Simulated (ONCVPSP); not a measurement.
## Pseudopotential generation for Tm (Z = 69): ONCV, PBE, fully relativistic.

Tm, optimised norm-conserving Vanderbilt (ONCV), made with ONCVPSP 4.0.1 (PBE, fully relativistic). Core [Xe] 4f12, reference 5d1 6s1.75 6p0.25. Waves: 6s: rc 2.50 bohr, ncon 4, nbas 7, qcut 3.1 1/bohr, 3 projectors, debl 0.4 Ha; 6p: rc 3.00 bohr, ncon 4, nbas 7, qcut 2.5 1/bohr, 1 projector; 5d: rc 2.10 bohr, ncon 4, nbas 8, qcut 4.8 1/bohr, 1 projector; f scattering state at 0.06 Ha: rc 3.05 bohr, ncon 3, nbas 6, qcut 3.4 1/bohr, 2 projectors, debl 3 Ha. Local part: polynomial inside 1.35 bohr (lpopt 4, dvloc0 6 Ha). Core correction: polynomial model core, fcfact 0.7.

Open shells are filled in proportion to 2j + 1.

All-electron outer shells of the reference configuration (PBE, scalar-relativistic, ld1.x):

```
shell  level (eV)  outermost node (bohr)  outermost maximum (bohr)
   5p      -30.75                   0.63                      1.24
   4f       -9.93                      –                      0.49
   6s       -4.71                   1.46                      3.13
   5d       -2.25                   0.71                      1.85
   6p       -1.51                   1.78                      4.33
```

Question: Does the generator finish with these settings?

Answer: No. ONCVPSP 4.0.1 stopped with "optimize: ERROR ps0norm > uunorm, code will stop": the continuity conditions at rc already need more norm inside rc than the all-electron wave has, so norm conservation cannot be met. It happened in the s channel.

The ONCVPSP run behind this lasted 0.52 s of wall time on one thread (processor not recorded).
